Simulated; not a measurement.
C10H12CoF6O6⁻, that is cis-Co(H2O)2(tfac)2 with one electron more. The state is a triplet with charge -1. Geometry PBE-D4/def2-SVP; atoms count from 1.

```
atom    x (Å)    y (Å)    z (Å)
 Co1  -1.1656   0.4984  -0.4610
  O2  -3.2204   0.0920   0.7188
  H3  -2.8403   0.8905   1.1583
  H4  -2.5732  -0.5904   1.0173
  O5  -1.2234   1.7689  -2.4817
  H6  -1.2898   0.8439  -2.8190
  H7  -0.2819   1.7759  -2.1869
  O8  -0.6858  -0.9570   0.9261
  C9  -0.1011  -2.0384   0.5484
 C10   0.8254  -2.6758   1.5670
 C11  -0.2003  -2.6168  -0.7456
 C12  -0.7802  -1.9876  -1.8637
 C13  -0.7803  -2.7028  -3.2070
 F14  -2.0441  -3.0455  -3.5959
 F15  -0.0518  -3.8530  -3.2172
 F16  -0.2847  -1.9107  -4.1945
 O17  -1.3168  -0.8179  -1.9137
 H18   0.3548  -2.6628   2.5715
 H19   1.7487  -2.0597   1.6326
 H20   1.1152  -3.7120   1.3036
 H21   0.2987  -3.5798  -0.9161
 O22  -1.2781   1.8826   0.9293
 C23  -0.2690   2.4257   1.5233
 C24  -0.5966   3.2627   2.7430
 C25   1.0819   2.2471   1.1329
 C26   1.5160   1.4548   0.0495
 C27   2.9978   1.1142  -0.0487
 F28   3.2302  -0.1929   0.2803
 F29   3.7933   1.8622   0.7699
 F30   3.4759   1.2761  -1.3093
 O31   0.8055   0.8863  -0.8632
 H32  -1.1418   2.6455   3.4904
 H33  -1.2801   4.0947   2.4660
 H34   0.3045   3.6905   3.2235
 H35   1.8570   2.6911   1.7716
```

Single mean-field runs in def2-TZVP are fitted with def2-universal-jkfit. The relaxed charge -1 triplet is spin-contaminated (final ⟨S²⟩ up to 2.70, 2.00 for a pure state). The name describes the quartet; other states may take another shape.

Question: Estimate the Mulliken populations of the heavy atoms from the PBE0/def2-TZVP orbitals of the program.

Answer: 
```
atom  charge (e)  spin (α − β)  d electrons
 Co1        0.54          2.57         7.57
  O2       -0.60          0.01            –
  O5       -0.60          0.01            –
  O8       -0.51          0.01            –
  C9        0.41         -0.13            –
 C10       -0.39          0.01            –
 C11       -0.44          0.06            –
 C12        0.29         -0.15            –
 C13        0.42          0.00            –
 F14       -0.18          0.00            –
 F15       -0.18          0.00            –
 F16       -0.17          0.00            –
 O17       -0.51          0.01            –
 O22       -0.53          0.01            –
 C23        0.40         -0.24            –
 C24       -0.41          0.02            –
 C25       -0.44          0.13            –
 C26        0.25         -0.25            –
 C27        0.43         -0.01            –
 F28       -0.18         -0.01            –
 F29       -0.19          0.00            –
 F30       -0.18          0.00            –
 O31       -0.53         -0.02            –
```
Mulliken values depend strongly on the basis.

Question: Where does the spin sit?

Answer: Summed by element: Co 2.57, O 0.04, H -0.05, C -0.55, F -0.01, of 2 unpaired in all. Largest on single atoms: Co1 2.57, C26 -0.25, C23 -0.24.

Question: And the Mayer bond orders between heavy atoms (over 0.3)?

Answer: Co1–O8 0.34 (2.07 Å); Co1–O17 0.43 (1.97 Å); Co1–O22 0.48 (1.97 Å); Co1–O31 0.38 (2.05 Å); O8–C9 1.42 (1.29 Å); C9–C10 0.98 (1.52 Å); C9–C11 1.28 (1.42 Å); C11–C12 1.41 (1.41 Å); C12–C13 1.04 (1.52 Å); C12–O17 1.34 (1.29 Å); C13–F14 1.13 (1.37 Å); C13–F15 1.12 (1.36 Å); C13–F16 1.15 (1.36 Å); O22–C23 1.32 (1.29 Å); C23–C24 0.97 (1.52 Å); C23–C25 1.34 (1.42 Å); C25–C26 1.36 (1.41 Å); C26–C27 1.06 (1.52 Å); C26–O31 1.32 (1.29 Å); C27–F28 1.12 (1.37 Å); C27–F29 1.11 (1.36 Å); C27–F30 1.14 (1.36 Å).
